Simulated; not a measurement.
Gas-phase electronic energies from the program, PBE0-D4/def2-TZVP geometries. CBS: MP2 limit from def2 TZ/QZ plus the TZ coupled-cluster correction, frozen cores. def2 core potentials past Kr. For Ge, W outer-core shells are correlated without core-valence functions, which leaves a few kJ/mol of doubt a bond. Scalar relativity is left out up to krypton. One conformer a species, not always the lowest.

`[NH2][Ge]([F])([F])[F]` + `[CH3][W](=[O])([OH])=[S]` → `[OH][Ge]([F])([F])[F]` + `[CH3][W]([NH2])(=[O])=[S]`  (redistribution)

```tsv
species	CCSD(T)/CBS(def2) energy (Eh)
`[NH2][Ge]([F])([F])[F]`	-2431.53610
`[CH3][W](=[O])([OH])=[S]`	-655.68404
`[OH][Ge]([F])([F])[F]`	-2451.40975
`[CH3][W]([NH2])(=[O])=[S]`	-635.80701
```

(1) Work out ΔE.

Largest T1 diagnostic among the species: 0.023, so the coupled-cluster value is less sure than usual.

Answers

(1) ΔE = (-2451.40975) + (-635.80701) − (-2431.53610) − (-655.68404) = 0.00338 Eh = +2.1 kcal/mol.

Leaving LDA and LC-ωPBE aside and taking each functional with its dispersion term where it has one, the values, not all of them listed here, spread over 1.1 kcal/mol, from PBE-QIDH to CAM-B3LYP-D4. In def2-TZVPP, CCSD(T) changes the Hartree–Fock value by −1.3 kcal/mol (the triples alone add −0.2 kcal/mol) and MP2 changes it by −1.7 kcal/mol.

Wall-clock times of runs on species here (6 to 10 atoms): LC-wPBE/def2-TZVPP single point (4 runs), 1.5 to 3.4 s each; CCSD(T)/def2-TZVPP single point (4 runs), 81 s to 5.1 min each. They ran on 4 threads of Arm Neoverse V1 or Arm Neoverse V2. The hosts were shared with other jobs. The program was a development build.
